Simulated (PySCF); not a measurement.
C₂H₃O, doublet, geometry from GFN2-xTB.

Input for PySCF:
```python
from pyscf import gto, scf, dft

mol = gto.Mole()
mol.atom = '''
    C     0.01087352    0.76232142   -0.35451736
    O     0.03604346    0.06301074    0.80368470
    C     0.04678985   -0.68289431   -0.41305190
    H    -0.76746590    1.46394712   -0.59035908
    H    -0.84981573   -1.26718433   -0.59441867
    H     0.98295372   -1.17741137   -0.63928419
'''
mol.basis = 'def2-sv(p)'
mol.spin = 1
mol.verbose = 4
mol.build()

mf = dft.UKS(mol)
mf.xc = 'lda,vwn'
mf.kernel()
mf.analyze()
```

### Question
Estimate the HOMO energy that SVWN5/def2-SV(P) in PySCF returns for this input.

### Answer
-4.44 eV

### Question
What <S^2> does SVWN5/def2-SV(P) give?

### Answer
0.752

### Question
Predict the number of basis functions from SVWN5/def2-SV(P).

### Answer
48

### Question
Give the nuclear repulsion energy at the level SVWN5/def2-SV(P).

### Answer
69.4291 Eh

### Question
Give the total energy at the level SVWN5/def2-SV(P).

### Answer
-303.455267 Ry

These values belong to the state on which the SCF converged, which isn't shown to be the lowest.
